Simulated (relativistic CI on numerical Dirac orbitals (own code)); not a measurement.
# Cm⁸⁺: q coefficients and field-shift factors

Calculated at this level of theory: Dirac-Coulomb-Breit CI, orbitals from a KLI potential per configuration, derivatives by finite differences, unscaled Slater integrals, QED left out (own radial code, finite nucleus).

Configurations in the expansion (outside the closed core [Xe] 4f14 5d10 6s2): 5f⁵6p³. The list is cut by size and lacks configurations that can hold low levels.

With x = (α/α₀)² − 1 an excitation energy changes as ω = ω₀ + qx; K = 2q/ω₀ is the relative enhancement. Terms are leading LS components, so labels can repeat. The field-shift factor is F = δν/δ⟨r²⟩ for the transition from the lowest level.

Lowest level 5f⁵6p³ ⁷G1.

```csv
Level,ω₀ (cm⁻¹),q (cm⁻¹),K,F (GHz/fm²)
5f⁵6p³ ⁷G2,3439.0,4979,2.9,-0.137
5f⁵6p³ ⁹H3,6590.7,7354,2.23,0.139
5f⁵6p³ ⁹H4,8950.2,5780,1.29,1.15
5f⁵6p³ ⁹H5,12377.3,9240,1.49,2.62
5f⁵6p³ ⁹F2,15925.2,8050,1.01,1.94
5f⁵6p³ ⁹F3,16034.2,9005,1.12,1.86
5f⁵6p³ ⁹H6,16035.8,12730,1.59,3.72
5f⁵6p³ ⁷D1,16415.2,8321,1.01,1.95
5f⁵6p³ ⁹F4,16818.3,9172,1.09,1.85
5f⁵6p³ ⁷H2,17984.8,4461,0.496,3.71
5f⁵6p³ ⁹H7,19119.3,15400,1.61,4.6
5f⁵6p³ ⁹F5,20584.5,14080,1.37,3.45
5f⁵6p³ ⁵F1,20928.0,211.3,0.0202,4.1
```

At this charge configurations can still be misplaced by up to about 7 % of their energy. Terms inside the open d or f shell come out 10 to 20 % too wide with unscaled integrals. Levels and lines within the n = 5 or 6 shells can be off by up to 10 % or somewhat more, and those that change n by about 2 %, since core polarisation is missing.
